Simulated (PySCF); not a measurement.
H8Ge3, charge +1, doublet, at a GFN2-xTB geometry (a state made from the parent by changing its charge; the spin is typed, not shown lowest); HF/3-21G (PySCF).

Starting point, a job that works:

The PySCF input:
```python
from pyscf import gto, scf

mol = gto.Mole()
mol.atom = '''
    Ge    1.785287    0.890571   -0.009609
    Ge    0.205232   -1.065078   -0.098941
    Ge   -1.986377    0.153011    0.106553
    H     3.141429    0.250813   -0.127214
    H     1.459561    1.790255   -1.168404
    H     1.576405    1.582741    1.307814
    H     0.438536   -2.083963    1.006909
    H     0.326116   -1.884307   -1.375543
    H    -2.092507    1.095638   -1.059005
    H    -1.975663    0.888124    1.417213
    H    -3.006428   -0.951417    0.062132
'''
mol.basis = '3-21g'
mol.charge = 1
mol.spin = 1
mol.verbose = 4
mol.build()

mf = scf.UHF(mol)
mf.kernel()
```

It converges to -6200.29380 Eh.

Edit:
```diff
 mol.charge = 1
-mol.spin = 1
+mol.spin = 2
 mol.build()
```

Q: What does the program do after this edit?

A: spin was given the multiplicity 2S+1, but PySCF reads 2S. The program stops before any SCF cycle: `RuntimeError: Electron number 103 and spin 2 are not consistent`.

Edit:
```diff
 mol.spin = 1
+mol.unit = 'Bohr'
 mol.build()
```

Q: What happens when this is run?

A: unit='Bohr' was typed over coordinates in ångström. The run ends without an error, but with the wrong result: -6192.35431 Eh against -6200.29380 Eh for the correct input (7.94 Eh). Signs: nuclear repulsion 1398.32 Eh in place of 739.96 Eh; <S^2> 0.76 in place of 0.77.

Edit:
```diff
 mol.atom = '''
-    Ge    1.785287    0.890571   -0.009609
-    Ge    0.205232   -1.065078   -0.098941
-    Ge   -1.986377    0.153011    0.106553
-    H     3.141429    0.250813   -0.127214
-    H     1.459561    1.790255   -1.168404
-    H     1.576405    1.582741    1.307814
-    H     0.438536   -2.083963    1.006909
-    H     0.326116   -1.884307   -1.375543
-    H    -2.092507    1.095638   -1.059005
-    H    -1.975663    0.888124    1.417213
-    H    -3.006428   -0.951417    0.062132
+Ge    1.78528735    0.89057051   -0.00960923
+Ge    0.20523170   -1.06507805   -0.09894082
+Ge   -1.98637688    0.15301116    0.10655313
+H     3.14142879    0.25081347   -0.12721442
+H     1.45956116    1.79025496   -1.16840369
+Hh     1.57640542    1.58274076    1.30781361
+H     0.43853625   -2.08396324    1.00690875
+H     0.32611648   -1.88430689   -1.37554266
+H    -2.09250684    1.09563826   -1.05900460
+H    -1.97566258    0.88812406    1.41721270
+H    -3.00642831   -0.95141696    0.06213160
 '''
```

Q: What happens when this is run?

A: The element symbol of atom 6 was typed as Hh. The program stops before any SCF cycle: `RuntimeError: Unsupported atom symbol HH`.

Edit:
```diff
 mf = scf.UHF(mol)
+mf.max_cycle = 3
 mf.kernel()
```

Q: What does the program do after this edit?

A: max_cycle is too small for the SCF. The run doesn't converge: `SCF not converged.`.
